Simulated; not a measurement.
The gradient vanishes at this geometry of [PH4]−.

```xyz
5

P      0.0000     0.0000     0.4393
H      1.6636     0.0000     0.2237
H      0.0000     1.0977    -0.4433
H     -1.6636     0.0000     0.2237
H      0.0000    -1.0977    -0.4433
```
Charge -1, spin multiplicity 1.

Q: A frequency calculation with frozen-core MP2/def2-TZVPD, restricted follows. What does it show?

A: Minimum. Harmonic wavenumbers (cm⁻¹): 707, 741, 994, 1012, 1208, 1218, 1388, 2424, 2464.
